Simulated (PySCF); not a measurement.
A geometry optimisation on TcBr(CO)5, `[O+]#[C-]->[Tc]([Br])(<-[C-]#[O+])(<-[C-]#[O+])(<-[C-]#[O+])<-[C-]#[O+]`.

Computed with PBE0-D3(BJ)/def2-SVP geometry optimisation, gas phase, def2 core potentials past Kr (PySCF 2.14.0). Start geometry: GFN2-xTB. The input is one job of a driver script: a line of settings, then coordinates in Å.

Input:
```
{"job": {"xc": "PBE0", "basis": "def2-SVP", "d3": "d3bj", "grid": 1, "maxiter": 30, "shake": 0.03, "kind": "geom"}, "charge": 0, "multiplicity": 1}
Tc     0.061520    -0.078190     0.080470
Br    -0.017590    -0.039340     2.658410
C     -0.075220     0.000580    -1.898490
O      0.064140     0.017000    -3.025510
C      1.959190    -0.009150     0.125600
O      3.084940     0.032450     0.256040
C     -1.938270    -0.012180     0.146640
O     -3.051770     0.015540     0.212350
C     -0.012420     1.976730     0.303640
O     -0.015160     3.065980     0.492500
C     -0.005050    -1.974560     0.249840
O      0.061160    -3.077620     0.449480
```

Output:
```
step   0  E = -3220.13515398  max force = 0.077030
step   1  E = -3220.15068477  max force = 0.022559
step   2  E = -3220.15240612  max force = 0.010047
step   3  E = -3220.15300409  max force = 0.007273
step   4  E = -3220.15346706  max force = 0.001857
step   5  E = -3220.15358395  max force = 0.001016
step   6  E = -3220.15361309  max force = 0.000579
step   7  E = -3220.15364157  max force = 0.000483
step   8  E = -3220.15364815  max force = 0.000246
optimisation converged
```

Energies in Eh; «max force» is the largest Cartesian gradient component in Eh/bohr.

Question: Give the first gradient maximum in eV/Å.

Answer: With 1 Eh/bohr = 51.422 eV/Å, 3.961 eV/Å.

Question: How much energy does the optimisation release, in kJ/mol?

Answer: E(step 0) − E(last step) = 0.018494 Eh, which is 48.6 kJ/mol.

Main results: final energy -3220.15365 Eh after 8 steps; dipole 3.16 D.

Time: 5.3 min wall; peak memory 1.2 GiB. Hardware: Arm Neoverse V1, one thread, no GPU (shared host).
Labels such as C1 count atoms from 1, the log's own numbers from 0.
